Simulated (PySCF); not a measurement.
Start geometry of (MeGaSe)3 ring (C3H9Ga3Se3) from a GFN2-xTB structure with every atom displaced at random (by about 0.03 Å) (Å):
```
atom  x, y, z in Å
Ga1    0.6415   -0.6044   -1.9421
C2     0.6079   -1.0921   -3.9239
Se3   -0.9936   -1.7455   -0.5564
Ga4   -1.7724   -0.0917    0.9492
C5    -3.8622   -0.3131    1.3642
Se6   -0.6645    1.7048    1.9624
Ga7    1.5991    1.2789    1.1344
C8     3.1529    1.0679    2.4487
Se9    2.0261    1.2432   -1.1719
H10    1.4199   -0.5545   -4.4041
H11   -0.3547   -0.8539   -4.3727
H12    0.8100   -2.1529   -3.9771
H13   -4.2055    0.4000    2.1942
H14   -4.1224   -1.3192    1.6938
H15   -4.4742   -0.0696    0.5246
H16    3.2463    0.0358    2.7254
H17    4.0379    1.4731    2.0259
H18    2.8514    1.6101    3.4032
```

Q: What comes out of this run: PySCF 2.14.0, PBE0-D3(BJ)/def2-SVP geometry optimisation, gas phase?

A: 
```
atom  x, y, z in Å
Ga1    0.7404   -1.1646   -1.7042
C2     1.3881   -2.2371   -3.2159
Se3   -1.4198   -1.6962   -1.0103
Ga4   -1.9837   -0.4157    0.8531
C5    -3.7667   -0.7788    1.5906
Se6   -0.7679    1.2389    1.9553
Ga7    1.2652    1.5894    0.8760
C8     2.3692    3.0179    1.6466
Se9    2.2097    0.4712   -0.9361
H10    2.4749   -2.1374   -3.3443
H11    0.8918   -1.8890   -4.1359
H12    1.1294   -3.2964   -3.0719
H13   -3.8726   -0.3563    2.5996
H14   -3.9543   -1.8622    1.6243
H15   -4.5269   -0.3231    0.9365
H16    3.0327    2.5863    2.4128
H17    2.9954    3.4895    0.8756
H18    1.7389    3.7806    2.1261
```

The energy falls by 75.0 kJ/mol over 27 energy and gradient evaluations, the largest force component goes from 0.0534 to 2.4e-04 Eh/bohr, and the atoms move by 0.777 Å rms after alignment. The bond that changes most is Ga4–C5 (ends: gallium bonded to C and 2 Se; carbon bonded to Ga and 3 H), which shortens by 0.179 Å. Bonds longer at the end by more than 0.005 Å: 7 of 18; shorter: 11. Among the angles that change most is Ga4–Se6–Ga7, from 99.1° to 110.1°. Among the dihedrals that turn most is Ga4–Se6–Ga7–Se9, from 60° to -4°. Rotational constants go from 307.7, 290.1, 166.1 to 311.3, 309.8, 155.8 MHz. The orientation of the end geometry is arbitrary; only internal coordinates are fixed.

The run used 279 basis functions and 185 SCF cycles in all. On AMD EPYC 9R45, 2 threads, on a shared host, this took 16 min wall, 36 min CPU and 3.6 GiB of memory at its peak.

Not checked by PBE0-D3(BJ)/def2-SVP frequencies. One conformer, not necessarily the lowest.
